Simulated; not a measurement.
# Nudged elastic band run: CH3BFI

The input (input.yaml):

```yaml
crystal:
  periodic: [false, false, false]
  atoms:
    - { symbol: C, position_ang: [0.055827, 0.758539, -0.018318] }
    - { symbol: B, position_ang: [0.083767, -0.794399, 0.111371] }
    - { symbol: F, position_ang: [0.921891, -1.38861, 0.940137] }
    - { symbol: I, position_ang: [-1.222363, -2.098033, -1.019462] }
    - { symbol: H, position_ang: [-0.648997, 1.139812, -0.767271] }
    - { symbol: H, position_ang: [-0.200217, 1.192709, 0.965547] }
    - { symbol: H, position_ang: [1.071292, 1.121981, -0.257704] }
basis:
  gaussian: { orbitals: def2-SVP }
hamiltonian:
  xc: b3lyp
  dispersion: d4
neb:
  order_check: false
  images: 7
  f_tol: 0.05
  max_iterations: 47
  initial_path: idpp
  final_atoms:
    - { symbol: C, position_ang: [0.0331845, 0.75768886, 0.04433775] }
    - { symbol: B, position_ang: [0.14604287, -0.79352575, -0.05971124] }
    - { symbol: F, position_ang: [1.32422706, -1.37956164, -0.16433604] }
    - { symbol: I, position_ang: [-1.57484679, -2.106428, -0.0533155] }
    - { symbol: H, position_ang: [0.46313181, 1.20761091, -0.8693163] }
    - { symbol: H, position_ang: [-0.98936334, 1.13251951, 0.17427879] }
    - { symbol: H, position_ang: [0.65882389, 1.11369511, 0.88236254] }
```

Run as:

```bash
$ dft run input.yaml --threads 1 --pin off --max-ram 2048MiB --backend cpu --events-out ev --progress --plain --runs-dir out
```

Output, in part (warnings, iteration lines, the closing report on the highest movable image, with atoms numbered from 0):

```
NEB end point (image 0): max|allowed force component| = 1.522e-3 eV/Å (the criterion of neb.relax_end_points is 1.000e-2)
NEB end point (image 8): max|allowed force component| = 6.010e-3 eV/Å (the criterion of neb.relax_end_points is 1.000e-2)
NEB iter   1: max|band force component| = 8.929e-1 eV/Å  barrier→ = 0.0730 eV  barrier← = 0.0730 eV  Δτ_max = 0.1266 Å  (237 SCF iters)
NEB iter   2: max|band force component| = 4.171e-1 eV/Å  barrier→ = 0.0124 eV  barrier← = 0.0124 eV  CI = image 4  Δτ_max = 0.0289 Å  (213 SCF iters)
NEB iter   3: max|band force component| = 1.956e-1 eV/Å  barrier→ = 0.0013 eV  barrier← = 0.0013 eV  CI = image 4  Δτ_max = 0.0197 Å  (220 SCF iters)
NEB iter   4: max|band force component| = 8.376e-2 eV/Å  barrier→ = -0.0007 eV  barrier← = -0.0007 eV  CI = image 1  Δτ_max = 0.0084 Å  (220 SCF iters)
NEB iter   5: max|band force component| = 2.250e-2 eV/Å  barrier→ = -0.0008 eV  barrier← = -0.0008 eV  CI = image 1  Δτ_max = 0.0000 Å  (375 SCF iters)
Total energy: -12582.06892092 eV, -462.3825044111 hartree
Atom 0 at     0.076444     0.757108    -0.044520 Å, force     0.007813    -0.008830    -0.008970 eV/Å
Atom 1 at     0.102413    -0.794384     0.100507 Å, force    -0.002641    -0.015492     0.005610 eV/Å
Atom 2 at     1.042881    -1.396741     0.803931 Å, force    -0.003183     0.006548    -0.004656 eV/Å
Atom 3 at    -1.398385    -2.083585    -0.780158 Å, force     0.003641     0.009815     0.003069 eV/Å
Atom 4 at    -0.586820     1.123881    -0.838056 Å, force     0.001777     0.000550    -0.001580 eV/Å
Atom 5 at    -0.273457     1.182918     0.914762 Å, force    -0.002702     0.000261     0.005730 eV/Å
Atom 6 at     1.098123     1.142802    -0.202165 Å, force    -0.004704     0.007149     0.000797 eV/Å
Dipole moment:     0.054110     0.356791     0.018035 e Å
```

The forces met the threshold. The highest image is an end point: on this band no image between the ends rises above it.

Final band (atoms are numbered from 1 in the order of the input):

```json
{"image": "0", "path coordinate (Å)": "0.00", "energy (eV)": "0.000", "dihedral H6–C1–B2–I4 (°)": "119"}
{"image": "1", "path coordinate (Å)": "0.33", "energy (eV)": "-0.001", "dihedral H6–C1–B2–I4 (°)": "104"}
{"image": "2", "path coordinate (Å)": "0.66", "energy (eV)": "-0.002", "dihedral H6–C1–B2–I4 (°)": "89"}
{"image": "3", "path coordinate (Å)": "1.00", "energy (eV)": "-0.002", "dihedral H6–C1–B2–I4 (°)": "73"}
{"image": "4", "path coordinate (Å)": "1.34", "energy (eV)": "-0.001", "dihedral H6–C1–B2–I4 (°)": "59"}
{"image": "5", "path coordinate (Å)": "1.68", "energy (eV)": "-0.002", "dihedral H6–C1–B2–I4 (°)": "44"}
{"image": "6", "path coordinate (Å)": "2.02", "energy (eV)": "-0.002", "dihedral H6–C1–B2–I4 (°)": "30"}
{"image": "7", "path coordinate (Å)": "2.35", "energy (eV)": "-0.001", "dihedral H6–C1–B2–I4 (°)": "17"}
{"image": "8", "path coordinate (Å)": "2.69", "energy (eV)": "0.000", "dihedral H6–C1–B2–I4 (°)": "3"}
```

The run took 2.6 min on 1 thread of Arm Neoverse V1 (shared host), peak memory 0.18 GiB.
